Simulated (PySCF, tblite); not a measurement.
**A complex of arsenic trifluoride and dimethyl ether**

A gas-phase complex of arsenic trifluoride and dimethyl ether; neutral, singlet. The structure comes from a short search (6 tight-binding starts) and was relaxed by PBE0-D3(BJ)/def2-SVPD; another way of binding may lie lower. No frequency run checks that it is a minimum.

| part | name | SMILES | atoms | charge | multiplicity |
| --- | --- | --- | --- | --- | --- |
| 1 | arsenic trifluoride | F[As](F)F | 1–4 | 0 | 1 |
| 2 | dimethyl ether | COC | 5–13 | 0 | 1 |

```xyz
13

F    -0.650   -1.051   -0.156
As    0.053    0.133    0.915
F     1.719   -0.219    0.518
F    -0.053    1.419   -0.278
C     1.231   -1.704    3.384
O     0.428   -1.975    2.262
C     0.854   -3.105    1.534
H     1.194   -2.541    4.099
H     0.834   -0.803    3.870
H     2.278   -1.525    3.087
H     0.810   -4.005    2.169
H     1.884   -2.965    1.165
H     0.178   -3.219    0.681
```
(Å; atoms numbered from 1)

Contacts between parts, classed by geometry: F4–As2···O6 2.530 Å (pnictogen bond, 169°).

Interaction energies are complex less parts, with the parts frozen as they stand in it; counterpoise-corrected, in kcal/mol (PySCF).

(1) Give the interaction energy at each level run.

(2) What holds them together? Decompose the wB97M-D3(BJ)/def2-SVPD energy: frozen parts, their antisymmetrised product, then relaxation.

The parts were also relaxed and run alone, at the levels used for the complex: shieldings by PBE0/pcSseg-1; core levels by delta-SCF with SCAN, pcX-2 on the ionised atom and pcseg-1 elsewhere, spin-free X2C.

Values alone: F4–As2 bond (Å): 1.737; shielding of As2 (ppm): 978.8; shielding of O6 (ppm): 333.9; shielding of F4 (ppm): 192.4; F1 1s core level (eV): 692.72; F3 1s core level (eV): 692.72; O6 1s core level (eV): 538.54.

(3) How do these values change when the complex forms?

## Answers

(1) 
```tsv
level	interaction	superposition error removed
wB97M-D3(BJ)/def2-SVPD	-9.03	-1.92
PBE0-D3(BJ)/def2-SVPD	-9.28	-1.93
```

(2) electrostatic -22.1, Pauli repulsion +26.3, orbital relaxation -12.4, dispersion correction -2.8 kcal/mol, which sum to the value before the counterpoise correction; the Pauli term holds the exchange-correlation of the frozen density too. Of the attraction, 59 % is electrostatic, 33 % is orbital relaxation, 7 % is dispersion correction.

(3) 
| property | alone | in the complex | change |
| --- | --- | --- | --- |
| F4–As2 bond (Å) | 1.737 | 1.757 | +0.020 |
| shielding of As2 (ppm) | 978.8 | 1044.6 | +65.9 |
| shielding of O6 (ppm) | 333.9 | 309.0 | -24.9 |
| shielding of F4 (ppm) | 192.4 | 188.9 | -3.5 |
| F1 1s core level (eV) | 692.72 | 691.86 | -0.86 |
| F3 1s core level (eV) | 692.72 | 691.84 | -0.88 |
| O6 1s core level (eV) | 538.54 | 539.25 | +0.70 |

Shieldings and excitations lack spin-orbit coupling, which matters at and next to atoms heavier than Zn.

The 4 runs behind this took 2.5 min in all, one thread each of Arm Neoverse V2 on a shared host, launched as `OMP_NUM_THREADS=1 python cluster_run.py task.json out`.
